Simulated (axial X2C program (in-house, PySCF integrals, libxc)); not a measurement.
**Excited states of BAt by EOM-EE-CCSD**

Computed with an axial X2C code built on PySCF integrals: two-component X2C with atomic mean-field Coulomb and Gaunt terms, Gaussian nuclei, basis At dyall-acv3z, B dyall-av3z with contracted cores.

R = 2.251 Å (near the PBE0 minimum at charge 0 of the determinant lowest at the starting distance; the state shown can have its own minimum elsewhere).

Vertical excitation energies from the closed-shell determinant state of BAt:

| Ω | excitation (eV) | cm⁻¹ | hole of the leading pair | particle of the leading pair | weight of the pair (for Ω = 0 its time-reversed partner can hold as much again) | singles weight |
| --- | --- | --- | --- | --- | --- | --- |
| 0⁻ | 1.888 | 15225 | 38% B pσ, 34% B sσ, 14% At pσ | 80% B pπ, 9% At dπ | 0.47 | 0.95 |
| 0⁺ | 1.952 | 15747 | 38% B pσ, 35% B sσ, 14% At pσ | 80% B pπ, 9% At dπ | 0.47 | 0.95 |
| 1 | 1.980 | 15970 | 38% B pσ, 33% B sσ, 14% At pσ | 79% B pπ, 10% At dπ | 0.53 | 0.95 |
| 2 | 2.097 | 16913 | 38% B pσ, 33% B sσ, 14% At pσ | 76% B pπ, 10% At dπ, 6% At pπ | 0.95 | 0.95 |
| 1 | 3.271 | 26379 | 39% B pσ, 23% At pσ, 15% B sσ | 71% B pπ, 15% At dπ, 7% At pπ | 0.50 | 0.93 |
| 1 | 3.752 | 30262 | 76% At pπ, 13% B pπ, 8% B dπ | 72% B pπ, 17% At dπ | 0.86 | 0.91 |
| 0⁻ | 3.803 | 30670 | 76% At pπ, 13% B pπ, 8% B dπ | 68% B pπ, 18% At dπ, 7% At pπ | 0.45 | 0.92 |
| 3 | 3.847 | 31028 | 76% At pπ, 13% B pπ, 8% B dπ | 68% B pπ, 18% At dπ, 7% At pπ | 0.91 | 0.92 |
| 2 | 3.899 | 31450 | 76% At pπ, 13% B pπ, 8% B dπ | 73% B pπ, 16% At dπ | 0.90 | 0.90 |

This point took 29 s on 1 thread of Arm Neoverse V1, with other jobs on the host.

Reference electrons by ω block (each with its −ω partner): 1/2: 26, 3/2: 13, 5/2: 5, 7/2: 1. 10 electrons of BAt correlated (inner shells frozen), 88 natural virtual spinors (a truncated set); levels can be off by some tenths of an eV. Roots sought by Ω: (0: 5, 1: 4, 2: 3, 3: 1); rows need 60 % singles weight and stop where some Ω has no more roots. Missing are any skipped roots, higher Ω and states of a further excitation; these come out far too high here and may in truth be low or lowest. T1 of the reference 0.025 (Lee–Taylor). Number of frozen shells: At 5 s, 4 p, 3 d, 1 f; B 1 s. Large amplitudes in the reference (orbital relaxation or multireference character) lower the reliability.
